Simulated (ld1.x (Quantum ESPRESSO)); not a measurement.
The numbers below are computed, except where a source is named.
**Pseudopotentials across the periodic table**

Generated with ld1.x 7.5 (TM, RRKJ, ultrasoft, PAW), atompaw 4.2 or ONCVPSP 4.0.1. The cutoff is in Ry: for ld1.x and atompaw files where the sum of valence levels is converged to 10 mRy in a Bessel basis, for ONCV files where the hardest occupied wave has 1 mHa per electron of residual kinetic energy. The error is the largest all-electron minus pseudo excitation energy over each file’s own test configurations (ionisations up to +4, promotions, holes and added fractions of an electron), all of which were solved. The labels leave out finer settings (local radius, basis sizes, second energies), which also bear on the numbers. Spin-polarised tests are not counted. The rows are a selection from randomly drawn settings: files with unsolved tests, undetermined cutoffs or missed reference levels are left out.

A true bound ghost makes a file unfit for plane-wave use even where its test errors are small: the radial tests pick states by their node count and pass the ghost by.

```csv
element,potential,cutoff (Ry),largest error (meV),bound ghosts
B,"TM, LDA (PZ), scalar-relativistic, rc 1.55/2.20 (sp), local p, core correction yes, reference 2s1.75 2p1.25",21,+102,none
F,"TM, PBE, scalar-relativistic, rc 0.60/0.95 (sp), local smoothed, core correction yes, reference 2s2 2p5",180,+500,none
Sn,"TM, PBEsol, scalar-relativistic, rc 1.55/2.00/1.65 (spd), local smoothed, core correction no, reference 4d10 5s2 5p1.5",80,+268,s
W,"PAW, LDA (PZ), scalar-relativistic, rc 2.55/3.80/1.55 (spd), local smoothed, core correction yes, reference 5d4 6s1 6p1",40,-163,none
Am,"TM, BLYP, scalar-relativistic, rc 2.00/1.75/3.15/1.15 (spdf), local s, core correction yes, reference 5f7 6s2 6p6 6d0 7s0 7p0",160,+1263,none
```

Task: Fill in the row for Sn: PAW, PBEsol, scalar-relativistic, rc 2.20/2.05/1.40 (spd), local smoothed, core correction yes, reference 4d10 5s2 5p1.5.

Result: cutoff 80 Ry, largest error -96 meV, bound ghosts: none.

Task: Fill in the row for Cl: TM, Wu–Cohen, non-relativistic, rc 1.20/1.20/0.90 (spd), local smoothed, core correction no, reference 3s2 3p5.

Result: cutoff 60 Ry, largest error +56 meV, bound ghosts: s.

Cost: 7 timed runs behind this needed 0.98 to 4.4 s of wall time each (median 3.2 s), on one thread (processor not recorded).
